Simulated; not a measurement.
Values are calculated unless marked as measured or tabulated.
Neutral darmstadtium, 110 electrons, occupied as [Rn] 5f14 6d9 7s1 (a chosen configuration; the ground configuration is not known).

Code: a radial shooting solver on a logarithmic mesh with Libxc functionals. Model: scalar-relativistic Kohn-Sham, PBEsol, spin-unpolarised, spherical densities, finite nucleus; Fermi nuclear charge, rms radius 6.05 fm (estimated from 0.836 A^(1/3) + 0.57 fm).

Energy parts (hartree):
part                        energy
total                  -44664.3667
kinetic                 58182.4833
electron-nucleus      -118220.4849
Hartree                 16023.1007
exchange-correlation     -649.4658

Orbitals (lengths in bohr, moments of r in powers of bohr; <r^-3> diverges for s and p1/2; r(max) is where P^2 peaks):
orbital  occ.  eigenvalue (hartree)  <r^-3>    r(max)
1s          2             -6720.041       -  0.005538
2s          2             -1355.560       -   0.03556
2p          6             -1032.092  106300   0.03265
3s          2             -361.2087       -    0.1026
3p          6             -274.6660   27760    0.1106
3d         10             -219.9655    2504   0.09151
4s          2             -101.8320       -    0.2275
4p          6             -73.80426    7990    0.2532
4d         10             -52.98432   677.9    0.2559
4f         14             -33.34979   158.9    0.2159
5s          2             -25.70734       -    0.4545
5p          6             -16.42669    2249    0.5186
5d         10              -8.92118   166.9    0.5715
6s          2              -4.34204       -    0.9107
5f         14              -2.04587   27.26    0.6397
6p          6              -1.93819   420.5     1.109
7s          1              -0.29445       -     2.222
6d          9              -0.21098   14.97     1.494

The highest occupied level is 6d at -5.741 eV. The density falls to 0.001 e/bohr^3 at r = 4.43 bohr. Summed over all electrons, <r^2> = 79.41 bohr^2, which gives a Langevin (diamagnetic) susceptibility term of -62.9 x 10^-6 cm^3/mol.

Cost: the calculation behind this needed 0.19 s (wall time) on one thread (processor not recorded).
